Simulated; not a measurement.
Frontier orbitals of C$_{2}$H$_{7}$GaOS, SMILES `C[O][Ga]([CH3])[SH]`.

```xyz
12

C    -1.9295   -0.2989    0.3287
O    -0.8922    0.4204    0.9394
Ga    0.7835    0.4408    0.3181
C     1.3234   -0.5428   -1.2815
S     2.0793    1.6884    1.5769
H    -2.3419   -1.0338    1.0296
H    -2.7392    0.3811    0.0399
H    -1.6142   -0.8415   -0.5736
H     0.7559   -0.1954   -2.1471
H     2.3860   -0.4032   -1.4790
H     1.1259   -1.6089   -1.1538
H     1.0630    1.9938    2.4023
```

Charge 0, multiplicity 1. Correlated methods include outer-core shells of Ga, which these sets cover unevenly. Scalar relativity is left out up to krypton. Geometry: relaxed with PBE0-D4/def2-TZVP. It is one conformer, not always the lowest. Basis def2-TZVPP.

```csv
functional,HOMO (eV),LUMO (eV)
LDA (SPW92),-6.16,-1.41
```

Problem. Give HOMO and LUMO (eV) with PBE, revPBE, BLYP, r2SCAN, B97M-V, PBE0, B3LYP, r2SCANh, r2SCAN0, HSE06 (plane-wave form), BHLYP, CAM-B3LYP, LC-ωPBE, ωB97X-V, ωB97M-V, HF. (Estimate.)

Solution. The program gave:
| functional | HOMO | LUMO |
| --- | --- | --- |
| PBE | -6.02 | -1.15 |
| revPBE | -5.97 | -1.03 |
| BLYP | -5.88 | -1.07 |
| r2SCAN | -6.33 | -0.89 |
| B97M-V | -6.40 | -1.05 |
| PBE0 | -7.35 | -0.37 |
| B3LYP | -7.09 | -0.63 |
| r2SCANh | -6.82 | -0.62 |
| r2SCAN0 | -7.55 | -0.22 |
| HSE06 (plane-wave form) | -6.95 | -0.73 |
| BHLYP | -8.47 | 0.39 |
| CAM-B3LYP | -8.67 | 0.54 |
| LC-ωPBE | -10.08 | 1.70 |
| ωB97X-V | -9.72 | 1.54 |
| ωB97M-V | -9.57 | 1.31 |
| HF | -10.22 | 2.46 |

B3LYP here is the variant with VWN-RPA as its local correlation; programs differ in this. LC-ωPBE has ω = 0.4 bohr⁻¹. Positive LUMOs are unbound and depend on the basis.

Wall-clock times of runs on this molecule (12 atoms): B97M-V/def2-TZVPP single point, 16 s; LC-wPBE/def2-TZVPP single point, 18 s; PBE0-D4/def2-TZVPP single point, 18 s; wB97X-V/def2-TZVPP single point, 23 s; PBE0-D4/def2-TZVP relaxation, 37 s; PBE0-D4/def2-TZVP vibrational analysis, 3.4 min. They ran on one NVIDIA H100 GPU, with 2 threads (processor not recorded). Some GPUs were shared, so the times are rough. The program was a development build.
